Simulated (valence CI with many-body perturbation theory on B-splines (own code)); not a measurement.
**E1 transitions of Ds XCVII**

Level of theory: valence CI with perturbative core correlation (CI+MBPT): four valence electrons over a frozen Dirac-Fock core [Ne], radial functions for each j: 11 s, 11 p, 9 d, 7 f, 5 g, 2 h, 1 i, with the one-electron correlation potential Σ1, the two-electron term Σ2, the three-electron term Σ3, Breit, model QED; selected CI, second order for the rest (own B-spline code, finite nucleus).

No measured spectrum was set against this ion. As an estimate, large intervals hold to a few tenths of a per cent, small ones and those within an open d or f shell to about a per cent.

Lines 51 to 100 of 279 in falling wavelength, among levels below 55269 × 10³ cm⁻¹, chosen from the strongest by gf and those to the six lowest levels. Wavelengths and rates use the calculated energies. Electric multipoles are in the length gauge, E1 and E2 with the static RPA response of the core. Weak lines are less certain than strong ones. Lines between different terms over intervals too small for the method are left out, as are lines whose strength nearly cancels. The highest levels of a list are the least certain.

Levels are named by their leading jj configuration (3d3/2^4 stands for four electrons in 3d with j = 3/2), which in mixed levels can hold well under half, so a name can repeat and another be missing. Letters in brackets count levels of one name in rising energy.

| λ vac (nm) | Upper | Lower | A (s⁻¹) | log gf | Branch % |
| --- | --- | --- | --- | --- | --- |
| 3.411 | (3s 3p1/2 3p3/2 3d3/2) J=4 | (3s 3p1/2 3p3/2^2) J=3 | 1.83e+10 | -1.54 | 6.0 |
| 3.402 | (3s^2 3p1/2 3d3/2) J=2 | (3s^2 3p1/2 3p3/2) J=1 | 6.89e+06 | -5.22 | 0.0 |
| 3.390 | (3p1/2^2 3p3/2 3d3/2) J=2 | (3s 3p1/2 3p3/2 3d3/2) J=2 [b] | 4.68e+10 | -1.39 | 0.1 |
| 3.387 | (3s 3p1/2 3d3/2^2) J=3 | (3s 3p1/2 3p3/2 3d3/2) J=4 | 1.04e+11 | -0.90 | 6.3 |
| 3.387 | (3s 3p1/2 3p3/2 3d3/2) J=2 [e] | (3s^2 3p3/2 3d3/2) J=3 | 6.29e+10 | -1.27 | 0.0 |
| 3.378 | (3p1/2^2 3d3/2^2) J=2 | (3s 3p1/2 3d3/2^2) J=3 | 1.86e+11 | -0.80 | 26.2 |
| 3.374 | (3s 3p1/2 3p3/2 3d3/2) J=2 [b] | (3s 3p1/2 3p3/2^2) J=3 | 1.63e+11 | -0.86 | 0.5 |
| 3.318 | (3s 3p1/2^2 3d3/2) J=1 | (3s 3p1/2^2 3p3/2) J=2 | 2.01e+10 | -2.00 | 13.5 |
| 3.314 | (3p1/2^2 3p3/2 3d3/2) J=1 | (3s 3p1/2 3p3/2 3d3/2) J=2 [b] | 1.76e+11 | -1.06 | 0.6 |
| 3.202 | (3s 3p1/2^2 3d3/2) J=2 | (3s 3p1/2^2 3p3/2) J=2 | 1.69e+10 | -1.89 | 9.5 |
| 3.116 | (3p1/2^2 3p3/2 3d3/2) J=3 | (3s 3p1/2 3p3/2 3d3/2) J=4 | 8.44e+10 | -1.07 | 0.1 |
| 3.109 | (3p1/2^2 3p3/2 3d3/2) J=2 | (3s 3p1/2 3p3/2 3d3/2) J=3 [a] | 7.67e+10 | -1.26 | 0.2 |
| 2.789 | (3s^2 3p1/2 3d3/2) J=1 | (3s^2 3p1/2 3p3/2) J=2 | 2.92e+10 | -1.99 | 0.0 |
| 2.712 | (3s^2 3p1/2 3d3/2) J=1 | (3s^2 3p1/2 3p3/2) J=1 | 2.70e+09 | -3.05 | 0.0 |
| 1.577 | (3s 3p1/2 3p3/2 3d5/2) J=2 [b] | (3s^2 3p3/2 3d3/2) J=2 | 2.50e+11 | -1.33 | 1.1 |
| 1.557 | (3s 3p1/2^2 3d5/2) J=2 | (3s^2 3p1/2 3d3/2) J=1 | 4.61e+11 | -1.08 | 15.9 |
| 1.540 | (3s 3p1/2 3p3/2 3d5/2) J=4 [b] | (3s^2 3p3/2 3d3/2) J=3 | 2.18e+11 | -1.16 | 2.1 |
| 1.508 | (3s 3p1/2 3p3/2 3d5/2) J=4 [c] | (3s^2 3p3/2 3d3/2) J=3 | 1.01e+11 | -1.51 | 0.3 |
| 1.505 | (3s 3p1/2 3p3/2 3d5/2) J=3 [d] | (3s^2 3p3/2 3d3/2) J=2 | 1.62e+11 | -1.42 | 0.2 |
| 1.490 | (3s 3p1/2 3p3/2 3d5/2) J=1 [a] | (3s 3p1/2 3p3/2^2) J=1 [b] | 4.00e+11 | -1.40 | 7.6 |
| 1.460 | (3s 3p1/2 3p3/2 3d5/2) J=3 [d] | (3s^2 3p3/2 3d3/2) J=3 | 1.30e+11 | -1.54 | 0.1 |
| 1.449 | (3s 3p1/2 3p3/2 3d5/2) J=1 [b] | (3s 3p1/2 3p3/2^2) J=1 [b] | 3.18e+11 | -1.52 | 1.0 |
| 1.436 | (3s 3p1/2^2 3d5/2) J=3 | (3s^2 3p1/2 3d3/2) J=2 | 6.89e+10 | -1.83 | 2.5 |
| 1.419 | (3s 3p1/2 3p3/2 3d5/2) J=2 [b] | (3s 3p1/2 3p3/2^2) J=2 [b] | 8.37e+11 | -0.90 | 3.8 |
| 1.410 | (3s 3p1/2 3p3/2 3d5/2) J=1 [c] | (3s 3p1/2 3p3/2^2) J=1 [b] | 9.74e+11 | -1.06 | 9.0 |
| 1.407 | (3s^2 3d3/2 3d5/2) J=3 | (3s^2 3p3/2 3d3/2) J=2 | 2.72e+12 | -0.25 | 1.2 |
| 1.406 | (3s 3p1/2 3p3/2 3d5/2) J=3 [c] | (3s 3p1/2 3p3/2^2) J=2 [b] | 5.93e+11 | -0.91 | 0.9 |
| 1.406 | (3s^2 3p3/2 3d5/2) J=2 | (3s^2 3p3/2^2) J=2 | 1.92e+12 | -0.55 | 80.3 |
| 1.405 | (3s 3p1/2 3p3/2 3d5/2) J=0 | (3s 3p1/2 3p3/2^2) J=1 [b] | 2.86e+12 | -1.07 | 30.9 |
| 1.400 | (3s 3p1/2 3p3/2 3d5/2) J=1 [a] | (3s 3p1/2 3p3/2^2) J=0 | 8.41e+11 | -1.13 | 16.0 |
| 1.396 | (3s^2 3p1/2 3d5/2) J=2 | (3s^2 3p1/2 3p3/2) J=2 | 3.58e+11 | -1.28 | 11.4 |
| 1.394 | (3s 3p1/2^2 3d5/2) J=2 | (3s^2 3p1/2 3d3/2) J=2 | 4.51e+09 | -3.18 | 0.2 |
| 1.393 | (3s 3p1/2 3p3/2 3d5/2) J=3 [b] | (3s 3p1/2 3p3/2^2) J=3 | 2.01e+12 | -0.39 | 13.0 |
| 1.391 | (3s 3p1/2 3p3/2 3d5/2) J=2 [a] | (3s 3p1/2 3p3/2^2) J=2 [a] | 1.87e+12 | -0.57 | 11.6 |
| 1.388 | (3s^2 3p1/2 3d5/2) J=3 | (3s^2 3p1/2 3p3/2) J=2 | 2.67e+12 | -0.27 | 100.0 |
| 1.387 | (3s 3p1/2^2 3d5/2) J=2 | (3s 3p1/2^2 3p3/2) J=1 | 1.81e+12 | -0.58 | 62.3 |
| 1.385 | (3s^2 3d3/2 3d5/2) J=2 | (3s^2 3p3/2 3d3/2) J=2 | 1.12e+12 | -0.79 | 0.5 |
| 1.382 | (3s 3p1/2 3p3/2 3d5/2) J=2 [d] | (3s 3p1/2 3p3/2^2) J=1 [b] | 3.33e+12 | -0.32 | 2.3 |
| 1.381 | (3s^2 3p3/2 3d5/2) J=1 | (3s^2 3p3/2^2) J=0 | 2.95e+12 | -0.60 | 74.7 |
| 1.380 | (3s^2 3d3/2 3d5/2) J=2 | (3s^2 3p3/2 3d3/2) J=1 | 2.05e+12 | -0.53 | 0.9 |
| 1.380 | (3s 3p1/2 3p3/2 3d5/2) J=4 [b] | (3s 3p1/2 3p3/2^2) J=3 | 1.68e+12 | -0.37 | 16.2 |
| 1.376 | (3s^2 3p1/2 3d5/2) J=2 | (3s^2 3p1/2 3p3/2) J=1 | 2.78e+12 | -0.40 | 88.6 |
| 1.374 | (3s 3p1/2^2 3d5/2) J=3 | (3s 3p1/2^2 3p3/2) J=2 | 2.52e+12 | -0.30 | 93.1 |
| 1.374 | (3s 3p1/2 3p3/2 3d5/2) J=2 [c] | (3s 3p1/2 3p3/2^2) J=1 [a] | 2.82e+12 | -0.40 | 15.7 |
| 1.370 | (3s 3p1/2 3p3/2 3d5/2) J=2 [b] | (3s 3p1/2 3p3/2^2) J=3 | 5.61e+11 | -1.10 | 2.5 |
| 1.369 | (3s^2 3d3/2 3d5/2) J=1 | (3s^2 3p3/2 3d3/2) J=1 | 1.39e+12 | -0.93 | 0.6 |
| 1.368 | (3s 3p1/2 3p3/2 3d5/2) J=1 [c] | (3s 3p1/2 3p3/2^2) J=1 [a] | 1.82e+12 | -0.81 | 16.8 |
| 1.368 | (3s^2 3d3/2 3d5/2) J=1 | (3s^2 3p3/2 3d3/2) J=0 | 1.51e+12 | -0.89 | 0.7 |
| 1.368 | (3s 3p1/2 3p3/2 3d5/2) J=3 [a] | (3s 3p1/2 3p3/2^2) J=2 [a] | 3.88e+12 | -0.12 | 82.0 |
| 1.367 | (3s^2 3d3/2 3d5/2) J=3 | (3s^2 3p3/2 3d3/2) J=3 | 3.42e+11 | -1.17 | 0.1 |

(1) How does gf follow from A for the line at 3.116 nm?

## Answers

(1) gf = 1.4992 × (2J+1)_upper × A / σ², with σ = 3209395 cm⁻¹ and 2J+1 = 7: gf = 0.0860.

Timing: the run behind this took 5 min (wall time) on one thread of AMD EPYC 7R43 (Zen 3). The host was shared, so the time is rough.
